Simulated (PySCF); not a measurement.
Geometry (Å), X unknown:
```tsv
atom	x	y	z
X1	-0.18	-0.32	-0.08
P2	2.01	-0.15	0.63
H3	2.65	-1.17	1.38
H4	2.47	0.93	1.45
H5	3.03	-0.03	-0.35
P6	-0.98	1.84	-0.12
H7	-0.15	2.99	-0.13
H8	-1.81	2.28	0.96
H9	-1.85	2.29	-1.15
C10	-1.67	-1.61	-0.72
C11	-0.65	-2.31	-0.44
H12	-2.69	-1.53	-1.06
H13	-0.15	-3.27	-0.36
```

Total charge 0, multiplicity 1, PBE0-D3(BJ)/def2-SVP geometry.

GIAO shieldings of the other atoms, PBE0, x2c-TZVPall-2c with free s on X and pcSseg-1 elsewhere, two-component X2C with screened spin–orbit coupling, gas phase (PySCF).

```
            atoms  spin-free (ppm)  with spin–orbit (ppm)
          C10/C11             77.1                   82.8
H3/H4/H5/H7/H8/H9            27.74                  27.96
          H12/H13            24.60                  25.04
```

The difference holds spin–orbit coupling.

Question: What is X, and roughly what is its own shielding with spin–orbit coupling?

Answer: X is palladium (Pd); σ = 1625 ppm at X1. The compound is Pd(PH3)2(C2H2) ([PH3]->[Pd]1(<-[PH3])<-[CH]#[CH]->1, C2H8P2Pd).

Run times: of two timed runs behind this (inputs of 13 atoms), the shorter took 66 s of wall time and the longer 4.1 min, on one thread of Arm Neoverse V1. The hosts were shared with other jobs.
